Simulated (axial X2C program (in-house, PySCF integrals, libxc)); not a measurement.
## What spin–orbit coupling does to RgH⁻

Computed with an in-house relativistic program for diatomic molecules. Spin-free means the one-electron spin-free X2C Hamiltonian; two-component (2c) means X2C with spin–orbit coupling and atomic mean-field two-electron Coulomb and Gaunt terms, so the difference of the two also holds small scalar two-electron terms. Basis: Rg dyall-acv3z [15s17p13d8f4g], H dyall-av3z [7s3p2d] (cores contracted in-house); Gaussian nuclei, density fitting, unrestricted open shells. Masses: Rg 282 u (mass number), H 1.008 u.

Spin-free state: M_S = 1/2, Λ = 0 (beyond evenly filled blocks: σα); fragments Rg- + H.

```json
{"level": "PBE0", "Re (Å)": "1.635", "ωe (cm⁻¹)": "1856.1", "μ (D)": "-0.41"}
{"level": "PBE", "Re (Å)": "1.638", "ωe (cm⁻¹)": "1854.6", "μ (D)": "-0.05"}
```

Dipoles are positive if H is the positive end and refer to the centre of mass.

Two-component determinant lowest at the distance of the search:

Ω = 1/2 (⟨Sz⟩ = 0.36, ⟨Lz⟩ = 0.14 at PBE0); fragments Rg- + H.

| level | Re (Å) | ωe (cm⁻¹) | μ (D) |
| --- | --- | --- | --- |
| PBE0 | 1.607 | 2071.6 | -0.05 |
| PBE | 1.618 | 1989.7 | 0.14 |

**Question.** From the two tables, how do the constants change at the PBE0 level (2c against spin-free)?

**Answer.** At the PBE0 level Re drops by 0.028 Å and ωe increases by 215.5 cm⁻¹.

One determinant describes the state; a PBE0 search over occupations chose it and may have missed a lower one. De is not given where an atomic determinant may have missed its ground term or J level, or where the truncated virtual space spoils (T). Density functionals use the spin component along the axis (collinear). The highest occupied level is positive at some bond lengths even in Hartree–Fock (under at least one Hamiltonian), so the basis set holds the extra electron there; where that holds at Re the anion is at best weakly bound and its constants depend on the basis.

Run times: 4 timed runs behind this (inputs of 2 atoms) took 9.8 to 27 s of wall time each, on one thread of Arm Neoverse N1. The hosts were shared with other jobs, which can slow a run.
